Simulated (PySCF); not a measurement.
C3H5FOSi, SMILES C#C[Si@H](O)CF. Atoms are numbered in the order given.

```xyz
11

C      2.5409     0.6620    -0.8561
C      1.3404     0.5465    -0.6178
Si    -0.4543     0.3843    -0.2434
O     -1.0041     1.6868     0.6669
C     -0.7599    -1.1376     0.8514
F     -0.4513    -2.2882     0.1255
H      3.5984     0.7574    -1.0677
H     -1.1812     0.2407    -1.5493
H     -0.7347     2.5652     0.3471
H     -1.8246    -1.1756     1.1786
H     -0.1313    -1.0946     1.7696
```

Geometry optimised at PBE-D3(BJ)/def2-SVP. The structure was generated by enumeration; whether it is a known compound was not checked. The values are those of a single conformer.

Two levels are set side by side: PBE/pcSseg-1 (PySCF) and KT2/pcSseg-1 (PySCF). GIAO shifts against CFCl3 (¹⁹F), H2O (¹⁷O), TMS (²⁹Si), TMS (¹H), TMS (¹³C) at the same level; non-relativistic, no solvent, atoms listed together averaged. Differences are taken from unrounded values.

```tsv
quantity	KT2
δ(¹³C) of C1 (ppm)	97.0
δ(¹³C) of C2 (ppm)	82.6
δ(²⁹Si) of Si3 (ppm)	-33.5
δ(¹⁷O) of O4 (ppm)	36.5
δ(¹³C) of C5 (ppm)	80.2
δ(¹⁹F) of F6 (ppm)	-333.4
δ(¹H) of H7 (ppm)	3.22
δ(¹H) of H8 (ppm)	5.65
δ(¹H) of H9 (ppm)	1.39
δ(¹H) of H10, H11 (ppm)	5.21
```

What does PBE give, and how far is it from KT2? (The exact figures need the calculation; the answer reports its results.)


| quantity | PBE | PBE minus KT2 |
|---|---|---|
| δ(¹³C) of C1 (ppm) | 103.4 | 6.4 |
| δ(¹³C) of C2 (ppm) | 90.3 | 7.6 |
| δ(²⁹Si) of Si3 (ppm) | -34.3 | -0.8 |
| δ(¹⁷O) of O4 (ppm) | 39.2 | 2.7 |
| δ(¹³C) of C5 (ppm) | 83.3 | 3.0 |
| δ(¹⁹F) of F6 (ppm) | -329.5 | 3.8 |
| δ(¹H) of H7 (ppm) | 2.90 | -0.31 |
| δ(¹H) of H8 (ppm) | 5.66 | 0.02 |
| δ(¹H) of H9 (ppm) | 1.36 | -0.03 |
| δ(¹H) of H10, H11 (ppm) | 5.26 | 0.05 |

Rough cost on one machine, each run with all the roots and properties that it gave: KT2 against PBE within a factor of 2.
